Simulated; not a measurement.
One start relaxed at several levels (unnamed code in def2-SVP; PBE unrestricted, r2SCAN unrestricted, PBE0 unrestricted): cyclohexasilane, multiplicity 1.

```xyz
18

Si    -1.2873     1.3609    -1.2092
Si     0.7929     2.0891    -0.4588
Si     2.2379     0.2760    -0.1668
Si     1.2961    -1.3388     1.1860
Si    -0.7795    -2.0459     0.4342
Si    -2.2440    -0.2915     0.1509
H     -1.1319     0.7486    -2.5758
H     -2.2423     2.4661    -1.4527
H      1.3547     3.1668    -1.2681
H      0.5403     2.6994     0.8456
H      2.4420    -0.3403    -1.4898
H      3.5691     0.7135     0.2266
H      2.2310    -2.4909     1.5084
H      1.1412    -0.7528     2.5674
H     -1.3275    -3.1885     1.2728
H     -0.5870    -2.7194    -0.8344
H     -2.4516     0.3238     1.5223
H     -3.5541    -0.6763    -0.2584
```
Charge 0, spin multiplicity 1.

Bonds are judged by distance (1.2 times the sum of covalent radii, 1.32 for bridging hydrogen, 1.5 where pieces are held stiffly; atoms across a flat four-ring of two O, N, S or halogen bridges, and doubly bridged s-block atoms, are not joined).

```
level   first stationary point  lowering from it (kcal/mol)  final structure  point group  Si–Si bonds (Å)  Si–H bonds (Å)  lowest mode (cm⁻¹)  rough cost (core-s, shared machine)
------  ----------------------  ---------------------------  ---------------  -----------  ---------------  --------------  ------------------  -----------------------------------
PBE                    minimum                          0.0       same bonds          D3d   2.360 to 2.361           1.509                  59                                  700
r2SCAN                 minimum                          0.0       same bonds          D3d            2.351           1.498                  60                                 1000
PBE0                   minimum                          0.0       same bonds          D3d   2.351 to 2.352           1.498                  60                                 1000
```

No other multiplicity that converged ends lower. At the end point <S²> = 0.00.
